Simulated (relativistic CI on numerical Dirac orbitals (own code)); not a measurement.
Line list: Electric-dipole lines, Cf⁴⁶⁺

These numbers are calculated, not measured: Dirac-Coulomb-Breit CI, separate exchange-only KLI orbitals for each configuration, a model potential for QED, unscaled Slater integrals (own radial code, finite nucleus).

CI space (outside the closed core [Ar] 3d10): 4s2 4p6 4d10 4f6, 4s2 4p6 4d9 4f7, 4s2 4p6 4d10 4f5 5s, 4s2 4p5 4d10 4f7, 4s2 4p6 4d10 4f5 5p, 4s2 4p6 4d10 4f4 5s2, 4s2 4p6 4d10 4f4 5s 5p, 4p6 4d10 4f8, 4s2 4p6 4d10 4f5 6p. Levels of other configurations are missing.

| λ vac (Å) | Lower | Upper | A (s⁻¹) | E lower (10³ cm⁻¹) | E upper (10³ cm⁻¹) |
| --- | --- | --- | --- | --- | --- |
| 30.836 | 4s2 4p6 4d10 4f6 3P_0 [1] | 4s2 4p6 4d9 4f7 7D°_1 [379] | 5.09e+10 | 0.0 | 3242.9 |
| 30.887 | 4s2 4p6 4d10 4f6 3P_0 [1] | 4s2 4p6 4d9 4f7 5P°_1 [374] | 5.26e+11 | 0.0 | 3237.6 |
| 31.234 | 4s2 4p6 4d10 4f6 3P_0 [1] | 4s2 4p6 4d9 4f7 3D°_1 [353] | 1.24e+11 | 0.0 | 3201.6 |
| 31.889 | 4s2 4p6 4d10 4f6 5D_1 [2] | 4s2 4p6 4d9 4f7 5D°_2 [394] | 2.11e+11 | 121.3 | 3257.1 |
| 32.079 | 4s2 4p6 4d10 4f6 5D_1 [2] | 4s2 4p6 4d9 4f7 3P°_2 [376] | 5.22e+11 | 121.3 | 3238.6 |
| 32.300 | 4s2 4p6 4d10 4f6 5D_1 [2] | 4s2 4p6 4d9 4f7 7D°_2 [365] | 2.35e+10 | 121.3 | 3217.3 |
| 32.510 | 4s2 4p6 4d10 4f6 7F_2 [3] | 4s2 4p6 4d9 4f7 5D°_2 [394] | 2.39e+10 | 181.1 | 3257.1 |
| 32.588 | 4s2 4p6 4d10 4f6 3H_6 [4] | 4s2 4p6 4d9 4f7 5I°_7 [396] | 1.22e+11 | 189.8 | 3258.3 |
| 32.661 | 4s2 4p6 4d10 4f6 5D_1 [2] | 4s2 4p6 4d9 4f7 3F°_2 [346] | 9.38e+10 | 121.3 | 3183.0 |
| 32.707 | 4s2 4p6 4d10 4f6 7F_2 [3] | 4s2 4p6 4d9 4f7 3P°_2 [376] | 4.17e+10 | 181.1 | 3238.6 |
| 32.709 | 4s2 4p6 4d10 4f6 3H_6 [4] | 4s2 4p6 4d9 4f7 7I°_7 [384] | 7.76e+10 | 189.8 | 3247.0 |
| 32.764 | 4s2 4p6 4d10 4f6 3H_6 [4] | 4s2 4p6 4d9 4f7 5G°_5 [378] | 6.82e+09 | 189.8 | 3241.9 |
| 32.832 | 4s2 4p6 4d10 4f6 7F_2 [3] | 4s2 4p6 4d9 4f7 3D°_3 [367] | 2.18e+10 | 181.1 | 3226.9 |
| 32.896 | 4s2 4p6 4d10 4f6 7F_3 [5] | 4s2 4p6 4d9 4f7 3G°_4 [386] | 3.13e+10 | 208.4 | 3248.3 |
| 32.950 | 4s2 4p6 4d10 4f6 7F_2 [3] | 4s2 4p6 4d9 4f7 5F°_3 [363] | 5.03e+10 | 181.1 | 3216.1 |
| 32.950 | 4s2 4p6 4d10 4f6 7F_4 [6] | 4s2 4p6 4d9 4f7 5G°_5 [399] | 7.98e+09 | 227.0 | 3261.9 |
| 32.984 | 4s2 4p6 4d10 4f6 7F_2 [3] | 4s2 4p6 4d9 4f7 5F°_2 [361] | 1.74e+10 | 181.1 | 3212.9 |
| 33.001 | 4s2 4p6 4d10 4f6 7F_3 [5] | 4s2 4p6 4d9 4f7 3P°_2 [376] | 1.72e+10 | 208.4 | 3238.6 |
| 33.001 | 4s2 4p6 4d10 4f6 5G_5 [7] | 4s2 4p6 4d9 4f7 5G°_5 [399] | 1.15e+10 | 231.7 | 3261.9 |
| 33.078 | 4s2 4p6 4d10 4f6 7F_4 [6] | 4s2 4p6 4d9 4f7 7H°_5 [387] | 8.03e+09 | 227.0 | 3250.2 |
| 33.098 | 4s2 4p6 4d10 4f6 7F_4 [6] | 4s2 4p6 4d9 4f7 3G°_4 [386] | 1.47e+10 | 227.0 | 3248.3 |
| 33.125 | 4s2 4p6 4d10 4f6 3H_6 [4] | 4s2 4p6 4d9 4f7 5I°_7 [358] | 1.64e+10 | 189.8 | 3208.6 |
| 33.169 | 4s2 4p6 4d10 4f6 7F_4 [6] | 4s2 4p6 4d9 4f7 5G°_5 [378] | 3.71e+10 | 227.0 | 3241.9 |
| 33.174 | 4s2 4p6 4d10 4f6 3H_6 [4] | 4s2 4p6 4d9 4f7 3G°_5 [354] | 6.51e+09 | 189.8 | 3204.2 |
| 33.179 | 4s2 4p6 4d10 4f6 5G_5 [7] | 4s2 4p6 4d9 4f7 7F°_6 [382] | 9.20e+09 | 231.7 | 3245.7 |
| 33.206 | 4s2 4p6 4d10 4f6 7F_2 [3] | 4s2 4p6 4d9 4f7 3G°_3 [350] | 1.84e+10 | 181.1 | 3192.6 |
| 33.251 | 4s2 4p6 4d10 4f6 7F_3 [5] | 4s2 4p6 4d9 4f7 3H°_4 [362] | 2.59e+10 | 208.4 | 3215.8 |
| 33.313 | 4s2 4p6 4d10 4f6 7F_2 [3] | 4s2 4p6 4d9 4f7 3F°_2 [346] | 2.22e+10 | 181.1 | 3183.0 |
| 33.455 | 4s2 4p6 4d10 4f6 7F_4 [6] | 4s2 4p6 4d9 4f7 5F°_3 [363] | 1.18e+10 | 227.0 | 3216.1 |
| 33.457 | 4s2 4p6 4d10 4f6 3H_6 [4] | 4s2 4p6 4d9 4f7 3I°_7 [343] | 1.33e+10 | 189.8 | 3178.7 |
| 33.509 | 4s2 4p6 4d10 4f6 7F_3 [5] | 4s2 4p6 4d9 4f7 3G°_3 [350] | 1.21e+10 | 208.4 | 3192.6 |
| 33.513 | 4s2 4p6 4d10 4f6 7F_2 [3] | 4s2 4p6 4d9 4f7 5F°_3 [337] | 2.44e+10 | 181.1 | 3165.0 |
| 33.598 | 4s2 4p6 4d10 4f6 3H_6 [4] | 4s2 4p6 4d9 4f7 5I°_7 [338] | 1.45e+10 | 189.8 | 3166.1 |
| 33.598 | 4s2 4p6 4d10 4f6 5G_5 [7] | 4s2 4p6 4d9 4f7 3H°_6 [357] | 2.69e+10 | 231.7 | 3208.1 |
| 33.657 | 4s2 4p6 4d10 4f6 7F_3 [5] | 4s2 4p6 4d9 4f7 5F°_4 [344] | 5.55e+10 | 208.4 | 3179.5 |
| 33.727 | 4s2 4p6 4d10 4f6 7F_2 [3] | 4s2 4p6 4d9 4f7 5P°_3 [331] | 1.57e+10 | 181.1 | 3146.1 |
| 33.792 | 4s2 4p6 4d10 4f6 7F_4 [6] | 4s2 4p6 4d9 4f7 5G°_5 [348] | 1.45e+10 | 227.0 | 3186.3 |
| 33.822 | 4s2 4p6 4d10 4f6 7F_3 [5] | 4s2 4p6 4d9 4f7 5F°_3 [337] | 1.22e+10 | 208.4 | 3165.0 |
| 33.853 | 4s2 4p6 4d10 4f6 5D_1 [2] | 4s2 4p6 4d9 4f7 5G°_2 [305] | 1.66e+10 | 121.3 | 3075.2 |
| 33.869 | 4s2 4p6 4d10 4f6 7F_4 [6] | 4s2 4p6 4d9 4f7 5F°_4 [344] | 1.64e+10 | 227.0 | 3179.5 |
| 33.917 | 4s2 4p6 4d10 4f6 5G_5 [7] | 4s2 4p6 4d9 4f7 3H°_6 [345] | 5.54e+10 | 231.7 | 3180.1 |
| 33.922 | 4s2 4p6 4d10 4f6 3H_6 [4] | 4s2 4p6 4d9 4f7 3I°_7 [328] | 9.33e+09 | 189.8 | 3137.7 |
| 34.037 | 4s2 4p6 4d10 4f6 7F_4 [6] | 4s2 4p6 4d9 4f7 5G°_5 [336] | 1.52e+10 | 227.0 | 3164.9 |
| 34.150 | 4s2 4p6 4d10 4f6 7F_4 [6] | 4s2 4p6 4d9 4f7 3H°_5 [333] | 2.11e+10 | 227.0 | 3155.3 |
| 34.305 | 4s2 4p6 4d10 4f6 7F_3 [5] | 4s2 4p6 4d9 4f7 5G°_4 [318] | 8.64e+09 | 208.4 | 3123.4 |

Terms are leading LS components. Brackets give the number of a level in order of energy, since labels repeat. The list gives strong lines, with weight on those to low levels, without lines whose two gauges differ by over a factor of 2.5, among the lowest 400 of 9685 levels, so that lines to higher ones, which can be the strongest, are missing. Levels whose partners in the same complex of configurations lie outside the list can be far off, and so can their lines. Rates are taken at the computed energies, electric ones in the length gauge.

At this charge energies of transitions that change n are usually good to better than 1 %, and those within a shell (Δn = 0) to a few per cent.

Problem. From the table, what is the radiative lifetime of 4s2 4p6 4d9 4f7 3P°_2?

Solution. The listed rates from this level add up to about 5.81e+11 s⁻¹, 97 % of its decay; with all channels τ = 1.67e-12 s.

LS names give the leading component of a level, which can be under half, so a name can repeat, a term be missing and a line seem to break the LS rules.

Timing: the run behind this took 18 s of wall time on one thread (processor not recorded).
